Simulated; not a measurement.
Two structures of C$_{2}$H$_{10}$BN, singlet, reached by relaxing down either side of one saddle point (PBE0-D4/def2-TZVP). Energies are electronic, without zero-point energy. Program: an electronic-structure code. Basis: def2-TZVPP and def2-QZVPP. Cores are frozen in the correlated methods. Extrapolation: Hartree–Fock as exp(−7.88 √X), correlation as X^−2.97. First:

```tsv
atom	x (Å)	y (Å)	z (Å)
B1	-0.7606	1.1588	1.3209
N2	0.1261	0.1235	1.5534
C3	-0.0015	-1.2446	1.1087
H4	-0.5077	2.2447	1.7573
H5	-1.7566	0.9392	0.6913
H6	1.1147	0.5836	-1.5264
C7	0.4135	0.2591	-2.2947
H8	0.9646	0.3044	2.0834
H9	-0.9299	-1.3501	0.5481
H10	0.8273	-1.5331	0.4549
H11	-0.0275	-1.9404	1.9529
H12	-0.6033	0.4586	-1.9577
H13	0.5354	-0.8090	-2.4745
H14	0.6057	0.8055	-3.2177
```

Second:

| atom | x (Å) | y (Å) | z (Å) |
| --- | --- | --- | --- |
| B1 | -0.3592 | 1.0253 | -0.0095 |
| N2 | 0.6291 | 0.0225 | 0.8340 |
| C3 | 0.1871 | -1.3762 | 0.9116 |
| H4 | 0.1520 | 2.1205 | 0.1550 |
| H5 | -1.4272 | 0.9376 | 0.5732 |
| H6 | 1.5550 | 0.0706 | 0.4168 |
| C7 | -0.3947 | 0.5578 | -1.5471 |
| H8 | 0.7142 | 0.4103 | 1.7682 |
| H9 | 0.1423 | -1.7848 | -0.0957 |
| H10 | 0.8608 | -1.9797 | 1.5229 |
| H11 | -0.8160 | -1.3919 | 1.3351 |
| H12 | -0.9668 | 1.2849 | -2.1315 |
| H13 | -0.8764 | -0.4121 | -1.7200 |
| H14 | 0.5999 | 0.5152 | -2.0132 |

(1) Which bonds change from the first to the second?

(2) Give the saddle point's structure and its height above each. (An estimate is asked for; the value comes from the calculation.)

No T1 diagnostic of these runs exceeds 0.012.

Results:

(1) CH₆BN ([BH2][NH][CH3]) + CH₄ → CH₅B ([BH2][CH3]) + CH₅N ([CH3][NH2]) (still joined by a long B–N bond); bonds formed: B1–C7, N2–H6; bonds broken: H6–C7; bonds weakened to dative contacts: B1–N2.

(2) The calculation gives: 54.33 kcal/mol above the first and 45.82 kcal/mol above the second (CCSD(T) at an estimated basis limit (MP2 extrapolated from triple and quadruple zeta, plus CCSD(T) − MP2 in triple zeta)).
| atom | x (Å) | y (Å) | z (Å) |
| --- | --- | --- | --- |
| B1 | -0.4663 | 0.8582 | 0.1094 |
| N2 | 0.5644 | -0.0974 | 0.7956 |
| C3 | 0.1147 | -1.3773 | 1.2936 |
| H4 | -0.2541 | 2.0175 | 0.3398 |
| H5 | -1.6019 | 0.4686 | 0.1622 |
| H6 | 0.5541 | 0.1430 | -0.5456 |
| C7 | -0.0069 | 0.6579 | -1.6622 |
| H8 | 1.2343 | 0.3603 | 1.3928 |
| H9 | -0.4476 | -1.8931 | 0.5110 |
| H10 | 0.9602 | -2.0132 | 1.5700 |
| H11 | -0.5510 | -1.2803 | 2.1612 |
| H12 | -0.7910 | 1.3724 | -1.9139 |
| H13 | -0.2414 | -0.2826 | -2.1669 |
| H14 | 0.9324 | 1.0660 | -2.0469 |

Labels in which every atom is bracketed show which atoms are joined, not bond orders.

For scale, one of the runs: CCSD(T)/def2-TZVPP, 264 basis functions, launched by `dft run in.yaml --threads 4 --pin off --events-out ev --progress --plain --max-ram 9574MiB`. Hardware: 4 CPU threads of an Arm Neoverse V1, shared host. Wall time 2.2 min; peak host memory 6.8 GiB.
